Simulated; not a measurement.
`C/[C]([GeH3])=[N]\[Ga]([CH3])[CH3]` + `CN(C)N` → `CN(C)[NH][Ga]([CH3])[CH3]` + `C[C](=N)[GeH3]`  (ligand exchange at a Ga–N bond)

Calculated with an electronic-structure code (gas phase, PBE0-D4/def2-TZVP geometries, no zero-point term in ΔE). CBS: MP2 limit from def2 TZ/QZ plus the TZ coupled-cluster correction, frozen cores. This one scheme is used for every species. Functionals use def2-TZVPP. B3LYP here is the variant with VWN-RPA as its local correlation; programs differ in this. For Ga, Ge outer-core shells are correlated without core-valence functions, which leaves a few kJ/mol of doubt a bond. Scalar relativity is left out up to krypton. One conformer a species, not always the lowest.

```json
{"level": "PBE-D4", "ΔE (kJ/mol)": "-15.5", "difference from CCSD(T)/CBS": "6.8"}
{"level": "B3LYP-D4", "ΔE (kJ/mol)": "-15.5", "difference from CCSD(T)/CBS": "6.8"}
{"level": "ωB97X-V", "ΔE (kJ/mol)": "-21.8", "difference from CCSD(T)/CBS": "0.5"}
{"level": "B2PLYP", "ΔE (kJ/mol)": "-16.1", "difference from CCSD(T)/CBS": "6.2"}
{"level": "PBE0", "ΔE (kJ/mol)": "-15.9", "difference from CCSD(T)/CBS": "6.4"}
{"level": "HF/def2-TZVPP", "ΔE (kJ/mol)": "-15.0", "difference from CCSD(T)/CBS": "7.3"}
{"level": "SCS-MP2/def2-TZVPP", "ΔE (kJ/mol)": "-20.4", "difference from CCSD(T)/CBS": "1.9"}
{"level": "HF/def2-QZVPP", "ΔE (kJ/mol)": "-15.6", "difference from CCSD(T)/CBS": "6.7"}
{"level": "HF/CBS(def2)", "ΔE (kJ/mol)": "-15.7", "difference from CCSD(T)/CBS": "6.6"}
{"level": "MP2/CBS(def2)", "ΔE (kJ/mol)": "-21.6", "difference from CCSD(T)/CBS": "0.7"}
{"level": "CCSD(T)/CBS", "ΔE (kJ/mol)": "-22.3", "difference from CCSD(T)/CBS": "0"}
```

Largest T1 diagnostic among the species: 0.014.

In def2-TZVPP, CCSD(T) changes the Hartree–Fock value by −6.2 kJ/mol (the triples alone add +0.3 kJ/mol) and MP2 changes it by −5.5 kJ/mol.

CCSD(T)/CBS has its own doubt, a few kJ/mol and more with outer-core shells, so smaller differences from it don't rank the levels.

Wall-clock times of runs on species here (11 to 20 atoms): PBE-D4/def2-TZVPP single point (4 runs), 2 to 3.3 s each on 2 to 4 threads, plus one NVIDIA H100 GPU for 2 of the runs; PBE0-D4/def2-TZVP relaxation (4 runs), 18 to 74 s each on 2 to 4 threads, plus one NVIDIA H100 GPU for 3 of the runs. They ran on AMD EPYC 7R13 or Arm Neoverse V1 (where recorded). Some hosts and some GPUs were shared, so the times are rough. The program was a development build.
